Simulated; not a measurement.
Species: Pa IV. Configuration: [Rn] 5f2.

Calculated with a radial shooting solver on a logarithmic mesh with Libxc functionals: Dirac Kohn-Sham, BP86, spin-unpolarised, spherical densities, point nucleus; open shells fill j = l - 1/2 first.

Energy parts (hartree):
| part | energy |
|---|---|
| total | -27303.4739 |
| kinetic | 33312.2376 |
| electron-nucleus | -70277.2953 |
| Hartree | 10132.9394 |
| exchange-correlation | -471.3557 |

Orbitals (lengths in bohr, moments of r in powers of bohr):
orbital,occ.,eigenvalue (hartree),<r^4>,<r^2>
1s1/2,2,-4146.346,2.070e-07,0.0002695
2s1/2,2,-771.7545,0.00002827,0.003980
2p1/2,2,-743.7813,0.00001624,0.002750
2p3/2,4,-610.4253,0.00003016,0.003917
3s1/2,2,-194.6492,0.001007,0.02574
3p1/2,2,-181.9734,0.0008567,0.02317
3p3/2,4,-151.3372,0.001345,0.02931
3d3/2,4,-131.2498,0.0008546,0.02203
3d5/2,6,-125.0029,0.0009730,0.02367
4s1/2,2,-49.81849,0.02059,0.1198
4p1/2,2,-44.13388,0.02106,0.1198
4p3/2,4,-36.19319,0.03182,0.1476
4d3/2,4,-27.13555,0.03371,0.1476
4d5/2,6,-25.67194,0.03781,0.1566
4f5/2,6,-13.78345,0.04149,0.1518
4f7/2,8,-13.40619,0.04389,0.1563
5s1/2,2,-11.59000,0.3811,0.5209
5p1/2,2,-9.40822,0.4627,0.5687
5p3/2,4,-7.56061,0.7065,0.7023
5d3/2,4,-4.37803,1.239,0.9036
5d5/2,6,-4.10600,1.408,0.9623
6s1/2,2,-2.48387,9.103,2.529
6p1/2,2,-1.85624,14.39,3.146
6p3/2,4,-1.54623,22.94,3.978
5f5/2,2,-0.89955,13.95,2.641
5f7/2,0,-0.87200,15.36,2.769
6d3/2,0,-0.81935,80.41,7.267
6d5/2,0,-0.79038,90.68,7.725
7s1/2,0,-0.77692,211.0,12.28
7p1/2,0,-0.61198,381.9,16.46
7p3/2,0,-0.55007,563.5,20.09

The highest occupied level is 5f5/2 at -24.478 eV. For comparison, the ionisation energy in NIST's Atomic Spectra Database is 30.9 eV (semi-empirical). In exact Kohn-Sham theory the highest level is minus the ionisation energy, but local and semilocal functionals leave it too shallow, through self-interaction and a potential that decays too fast; potentials with the right tail come closer. Summed over all electrons, <r^2> = 52.16 bohr^2, which gives a Langevin (diamagnetic) susceptibility term of -41.3 x 10^-6 cm^3/mol.

Beside tabulated values, note that spin-unpolarised runs miss the spin-polarisation part of the exchange energy of open shells.

Cost: the run behind this took 0.22 s of wall time on one thread (processor not recorded).
